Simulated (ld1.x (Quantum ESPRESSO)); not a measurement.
# PBE PAW dataset for Pu, scalar-relativistic all-electron reference.

ld1.x (Quantum ESPRESSO) 7.5 input, shortened:

```
&input
   title='Pu', zed=94., rel=1, dft='PBE', iswitch=3,
   config='[Rn] 5f5.5 6d0.5 7s2 7p0'
 /
 &inputp
   pseudotype=3, lpaw=.true., tm=.true., lloc=-1, rcloc=0.95,
   nlcc=.true., rcore=0.30,
   which_augfun='PSQ', rmatch_augfun=0.35
 /
8
6S  1  0   2.00   0.00  2.10  2.90  0.0
7S  2  0   2.00   0.00  2.10  2.90  0.0
6P  2  1   6.00   0.00  2.30  2.85  0.0
7P  3  1   0.00   0.00  2.30  2.85  0.0
6D  3  2   0.50   0.00  3.35  4.30  0.0
6D  3  2   0.00   0.90  3.35  4.30  0.0
5F  4  3   5.50   0.00  0.35  0.40  0.0
5F  4  3   0.00   0.30  0.35  0.40  0.0
 &test
   configts(1)='5f5.5 6s2 6p6 6d0.5 7s2 7p0'
 /
```

All-electron outer shells of the reference configuration (PBE, scalar-relativistic, ld1.x):

```tsv
shell	level (eV)	outermost node (bohr)	outermost maximum (bohr)
5p	-225.14	0.39	0.67
5d	-108.03	0.41	0.76
6s	-50.50	0.75	1.29
6p	-23.54	0.85	1.56
7s	-4.13	1.68	3.43
5f	-3.53	0.42	0.98
6d	-1.76	1.03	2.38
7p	-1.06	2.16	4.99
```

Q: Does this generation succeed?

A: No. ld1.x (Quantum ESPRESSO) 7.5 stopped with "compute_chi: chi too large beyond r_c": the function χ = (ε − T − V_loc)φ does not vanish beyond the cutoff radius. The 5f radius of 0.40 bohr lies inside the outermost node of the all-electron wave at 0.42 bohr.

Cost: the calculation behind this lasted 0.62 s of wall time on one thread (processor not recorded).
